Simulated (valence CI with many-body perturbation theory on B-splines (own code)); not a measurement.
# Rn LXXIV: calculated level list

Method: relativistic CI+MBPT: three valence electrons over a frozen Dirac-Fock core [Ne], a basis of 11 s, 11 p, 10 d, 8 f, 5 g, 2 h functions for each j, with the one-electron correlation potential Σ1 (screened to all orders), the two-electron term Σ2, the three-electron term Σ3, Breit, model QED; selected single and double excitations, second order for the rest, scaled by the run's own slope (own B-spline code, finite nucleus).

The last digits are not significant, and no measured levels were compared; by estimate large intervals hold to a few tenths of a per cent, small ones and those within an open d or f shell to about a per cent.

Levels 136 to 156 of 156, with energies above the lowest level, (3s^2 3p1/2) J=1/2. "Leading %" is the weight of the configuration and term that name the level; weights of strongly mixed levels are sums over their largest components and can fall short. In the jj column 3d3/2^4 stands for four electrons in 3d with j = 3/2. Lifetimes count E1, E2, E3, M1 and M2 decay at the calculated energies, and are blank where another channel may lead or the interval is too uncertain; long ones can be off by a factor of two.

```csv
No.,Configuration,Term,J,E (× 10³ cm⁻¹),Leading %,g,Second component,Lifetime,Leading jj
136,3d3,2D,5/2,29679,50,1.196,25 % 3d3 2F,77.8 fs,3d3/2^2 3d5/2 (99 %)
137,3d3,4F,7/2,30600,72,1.126,27 % 3d3 2G,142 fs,3d3/2 3d5/2^2 (100 %)
138,3d3,4F,9/2,30643,48,1.119,40 % 3d3 2H,151 fs,3d3/2 3d5/2^2 (99 %)
139,3d3,4P,3/2,30722,40,1.088,36 % 3d3 2D,138 fs,3d3/2 3d5/2^2 (100 %)
140,3d3,2H,11/2,30728,100,1.073,,169 fs,3d3/2 3d5/2^2 (100 %)
141,3d3,4P,5/2,30755,45,1.316,35 % 3d3 2D,130 fs,3d3/2 3d5/2^2 (99 %)
142,3d3,2P,1/2,30755,56,1.533,44 % 3d3 4P,133 fs,3d3/2 3d5/2^2 (100 %)
143,3d3,2F,7/2,30848,75,1.069,22 % 3d3 2G,150 fs,3d3/2 3d5/2^2 (99 %)
144,3d3,2F,5/2,30862,46,1.069,38 % 3d3 2D,145 fs,3d3/2 3d5/2^2 (99 %)
145,3d3,2D,3/2,31099,84,0.843,12 % 3d3 2P,142 fs,3d3/2 3d5/2^2 (99 %)
146,3d3,2G,9/2,31965,47,1.165,42 % 3d3 4F,637 fs,3d5/2^3 (100 %)
147,3d3,2P,3/2,32132,45,1.158,37 % 3d3 2D,537 fs,3d5/2^3 (99 %)
148,3d3,2D,5/2,32241,57,1.166,21 % 3d3 2F,512 fs,3d5/2^3 (99 %)
149,3s2 4s,2S,1/2,35563,99,1.988,,7.15 fs,3s^2 4s (99 %)
150,3s2 4p,2P°,1/2,36336,99,0.659,,26.4 fs,3s^2 4p1/2 (99 %)
151,3s 3p 4s,4P°,1/2,37038,84,2.345,15 % 3s 3p 4s 2P°,8.41 fs,3s 3p1/2 4s (99 %)
152,3s 3p 4s,4P°,3/2,37173,58,1.546,41 % 3s 3p 4s 2P°,7.68 fs,3s 3p1/2 4s (99 %)
153,3s 3p 4s,2P°,1/2,37295,94,0.741,5 % 3s 3p 4s 4P°,9.03 fs,3s 3p1/2 4s (100 %)
154,3s 3p 4p,4D,1/2,37752,71,0.289,20 % 3s 3p 4p 2P,13.0 fs,3s 3p1/2 4p1/2 (100 %)
155,3s 3p 4p,4D,3/2,37891,39,1.101,34 % 3s 3p 4p 2D,7.58 fs,3s 3p1/2 4p1/2 (99 %)
156,3s 3p 4p,4P,1/2,38051,45,1.922,30 % 3s 3p 4p 2S,12.2 fs,3s 3p1/2 4p1/2 (99 %)
```

Run time: a run of the calculation behind this took 37 s of wall time on one thread of AMD EPYC 9B45 (Zen 5). The host was shared, so the time is rough.
